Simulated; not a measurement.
Values are calculated unless marked as measured or tabulated.
Cd II, configuration [Ar] 3d10 4s2 4p5 4d10 5s2 (not the ground configuration). Level of theory: scalar-relativistic Kohn-Sham, PBEsol, spin-unpolarised, spherical densities, finite nucleus; Fermi nuclear charge, rms radius 4.6087 fm (a radial shooting solver on a logarithmic mesh with Libxc functionals).

Local quantities along the radius. ELF = 1/(1 + alpha^2) is the electron localisation function; alpha = (tau - tau_W)/tau_unif compares the Pauli kinetic energy density with that of the uniform gas. tau is taken from the large components.

```
   r/bohr * ELF (the largest magnitude, 0.999, reaches the edge; | marks zero)
 0.001594 |                                                      *
 0.001841 |                                                      *
 0.002127 |                                                      *
 0.002456 |                                                      *
 0.002836 |                                                      *
  0.00325 |                                                      *
 0.003753 |                                                      *
 0.004334 |                                                      *
 0.005006 |                                                      *
 0.005781 |                                                      *
 0.006623 |                                                      *
 0.007649 |                                                      *
 0.008833 |                                                      *
   0.0102 |                                                      *
  0.01169 |                                                      *
   0.0135 |                                                     *
  0.01559 |                                                     *
    0.018 |                                                    *
  0.02079 |                                                  *
  0.02382 |                                               *
  0.02751 |                                        *
  0.03177 |                               *
  0.03669 |                      *
  0.04237 |                 *
  0.04855 |                 *
  0.05607 |                    *
  0.06475 |                            *
  0.07478 |                                   *
  0.08636 |                                        *
  0.09894 |                                         *
   0.1143 |                                      *
    0.132 |                              *
   0.1524 |                     *
    0.176 |                *
   0.2017 |                   *
   0.2329 |                            *
    0.269 |                                     *
   0.3106 |                                         *
   0.3587 |                                        *
    0.411 |                                  *
   0.4746 |                   *
   0.5481 |          *
    0.633 |             *
   0.7311 |                           *
   0.8376 |                                     *
   0.9673 |                                       *
    1.117 |                                    *
     1.29 |                              *
    1.478 |                       *
    1.707 |                 *
    1.971 |               *
    2.277 |               *
    2.629 |                   *
    3.013 |                       *
    3.479 |                            *
    4.018 |                              *
     4.64 |                               *
    5.359 |                             *
     6.14 |                        *
    7.091 |                *
    8.189 |       *
```

On this mesh the ELF has minima near r = 0.049, 0.18, 0.55, 2.0 bohr, which separate the shells, and maxima near 0.099 (0.76), 0.31 (0.76), 0.97 (0.73), 4.6 (0.58).

Cost: the calculation behind this took 0.14 s (wall time) on one thread of Arm Neoverse N1. The host was shared with other jobs.
